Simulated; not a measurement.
Values are calculated unless marked as measured or tabulated.
Fm I, 100 electrons, occupied as [Rn] 5f12 7s2.

Level of theory: Dirac Kohn-Sham, PBE, spin-unpolarised, spherical densities, point nucleus; open shells fill j = l - 1/2 first (a radial shooting solver on a logarithmic mesh with Libxc functionals).

Energy parts (eV):
| part | energy |
|---|---|
| total | -950310.11 |
| kinetic | 1232640.75 |
| electron-nucleus | -2517727.04 |
| Hartree | 350059.19 |
| exchange-correlation | -15283.01 |

Orbitals (lengths in bohr, moments of r in powers of bohr; r(90%) holds 90 % of the orbital's charge):
orbital  occ.  eigenvalue (eV)   <1/r>  r(90%)
1s1/2       2        -142566.9   145.0  0.0224
2s1/2       2        -27504.94   37.36  0.0787
2p1/2       2        -26573.01   37.16  0.0677
2p3/2       4        -20716.60   25.12  0.0828
3s1/2       2        -7119.556   13.41   0.191
3p1/2       2        -6699.459   13.27   0.184
3p3/2       4        -5320.447   10.07   0.212
3d3/2       4        -4685.016   9.977   0.188
3d5/2       6        -4420.636   9.396   0.196
4s1/2       2        -1897.029   5.743   0.399
4p1/2       2        -1703.884   5.618   0.400
4p3/2       4        -1329.527   4.524   0.454
4d3/2       4        -1031.836   4.351   0.456
4d5/2       6        -965.5245   4.146   0.471
4f5/2       6        -573.2489   3.908   0.464
4f7/2       8        -554.8328   3.831   0.471
5s1/2       2        -434.5990   2.604   0.799
5p1/2       2        -355.2905   2.486   0.830
5p3/2       4        -258.4255   2.066   0.946
5d3/2       4        -144.2006   1.847    1.06
5d5/2       6        -129.9171   1.764    1.10
5f5/2       6          -5.8201   1.227    1.79
5f7/2       6          -3.8710   1.181    1.89
6s1/2       2         -59.6326   1.077    1.79
6p1/2       2         -36.2679  0.9499    2.03
6p3/2       4         -21.6652  0.7606    2.49
7s1/2       2          -4.0633  0.3255    5.74

The highest occupied level is 5f7/2 at -3.871 eV. Summed over all electrons, <r^2> = 87.95 bohr^2, which gives a Langevin (diamagnetic) susceptibility term of -69.7 x 10^-6 cm^3/mol.

The calculation behind this took 0.23 s (wall time) on one thread (processor not recorded).
